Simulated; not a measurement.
Question: Mt I, 109 electrons, occupied as [Rn] 5f14 6d6.75 7s2 7p0.25 (fractional occupations, a model configuration). All-electron calculation, Dirac Kohn-Sham, PBE, spin-unpolarised, spherical densities, point nucleus; open shells fill j = l - 1/2 first. Program: a radial shooting solver on a logarithmic mesh with Libxc functionals. Some entries of the table are withheld. Estimate them.

orbital  occ.  eigenvalue (eV)  <1/r> (bohr^-1)  r(max) (bohr)
1s1/2       2        -178936.2            178.2       0.005604
2s1/2       2        -35875.63            47.15        0.03629
2p1/2       2        -34717.18            46.77        0.02420
2p3/2       4        -25379.75            27.82        0.03572
3s1/2       2        -9525.481            16.53         0.1042
3p1/2       2              (1)            16.35        0.09537
3p3/2       4              (2)            11.29         0.1178
3d3/2       4        -6036.691            11.20        0.08924
3d5/2       6        -5642.120            10.41        0.09477
4s1/2       2        -2671.895            7.020         0.2310
4p1/2       2        -2432.354            6.874         0.2260
4p3/2       4        -1800.060            5.157         0.2673
4d3/2       4        -1447.842            4.989         0.2534
4d5/2       6        -1343.367            4.710         0.2641
4f5/2       6        -880.3035            4.491         0.2169
4f7/2       8        -849.9349            4.387         0.2214
5s1/2       2        -668.9308            3.220         0.4625
5p1/2       2        -565.7395            3.093         0.4690
5p3/2       4        -389.1911            2.428         0.5477
5d3/2       4        -244.7096            2.220         0.5691
5d5/2       6        -219.4865            2.105         0.5918
6s1/2       2        -112.2813            1.397         0.9315
6p1/2       2         -77.4452            1.272         0.9878
5f5/2       6         -52.0051            1.700         0.6494
5f7/2       8         -47.0995            1.654         0.6627
6p3/2       4         -43.8644           0.9834          1.190
7s1/2       2          -8.4271           0.4784          2.265
6d3/2       4          -7.4910           0.6908            (3)
6d5/2    2.75          -5.2876           0.6300            (4)
7p1/2    0.25          -2.6686           0.3527            (5)
7p3/2       0          -0.9070           0.2385            (6)

Answer: 
(1) 3p1/2 eigenvalue (eV): -9012.011
(2) 3p3/2 eigenvalue (eV): -6767.304
(3) 6d3/2 r(max) (bohr): 1.486
(4) 6d5/2 r(max) (bohr): 1.587
(5) 7p1/2 r(max) (bohr): 2.818
(6) 7p3/2 r(max) (bohr): 3.976

The run behind this took 0.33 s of wall time on one thread (processor not recorded).
